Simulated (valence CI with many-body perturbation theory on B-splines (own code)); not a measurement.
Sensitivity of CI+MBPT for Fl⁴²⁺

Computed by relativistic CI+MBPT: four valence electrons over a frozen Dirac-Fock core [Xe] 4f14, a basis of 6 s, 6 p, 5 d, 5 f, 1 g functions for each j, with the one-electron correlation potential Σ1, the two-electron term Σ2, the three-electron term Σ3, Breit, model QED; selected CI, second order for the rest, scaled by the run's own slope (own B-spline code, finite nucleus).

No measured spectrum was set against this ion. As an estimate, large intervals hold to a few tenths of a per cent, small ones and those within an open d or f shell to about a per cent. The list stops below the first excitations out of the core. Only levels of the ground parity were solved; by the run's estimate the other parity begins above the list, which can be wrong where configurations are misplaced. The start configuration was taken from a lighter ion of the sequence.

The reference run has the lowest level (5d3/2^4) J=0 and an ionisation energy of 1618.13 eV. Its largest variational space holds 8244 state functions.

Levels are named by their leading jj configuration (3d3/2^4 stands for four electrons in 3d with j = 3/2), which in mixed levels can hold well under half, so a name can repeat and another be missing. Letters in brackets count levels of one name in rising energy.

Changed runs:
A. shift of the energy in Σ1 (hartree) 0 → 23.511
B. screening of Σ1 on → off
C. Breit term on → off; QED terms on → off
D. cutoff of virtual states (hartree) 25992 → 117.56 (bad on purpose)

Excitation energies of the reference run in cm⁻¹, and shifts in cm⁻¹:

```csv
Level,Reference,A,B,C,D
(5d3/2^3 5d5/2) J=1,335394,+1787,+671,+3979,-165
(5d3/2^3 5d5/2) J=4,371192,+1788,+672,+4560,-146
(5d3/2^3 5d5/2) J=2,379204,+1807,+676,+4244,-143
(5d3/2^3 5d5/2) J=3,387039,+1801,+675,+4285,-137
(5d3/2^2 5d5/2^2) J=2 [a],693680,+3561,+1334,+7946,-321
(5d3/2^2 5d5/2^2) J=0 [a],695670,+3574,+1338,+7832,-329
(5d3/2^2 5d5/2^2) J=4 [a],706261,+3578,+1342,+8425,-317
(5d3/2^2 5d5/2^2) J=3 [a],709084,+3581,+1342,+8197,-312
(5d3/2^2 5d5/2^2) J=5,721658,+3573,+1341,+8710,-304
(5d3/2^2 5d5/2^2) J=6,732518,+3574,+1342,+9099,-298
(5d3/2^2 5d5/2^2) J=1,733511,+3588,+1342,+8059,-304
(5d3/2^2 5d5/2^2) J=3 [b],740513,+3571,+1337,+8307,-296
Ionisation energy (eV),1618.13,+0.50,+0.33,+1.36,-0.39
```

Time and hardware: 5 timed runs behind this took 47 to 63 s of wall time each (median 62 s), on one thread of Intel Xeon Platinum 8124M (Skylake/Cascade Lake). The hosts were shared with other jobs, which can slow a run.
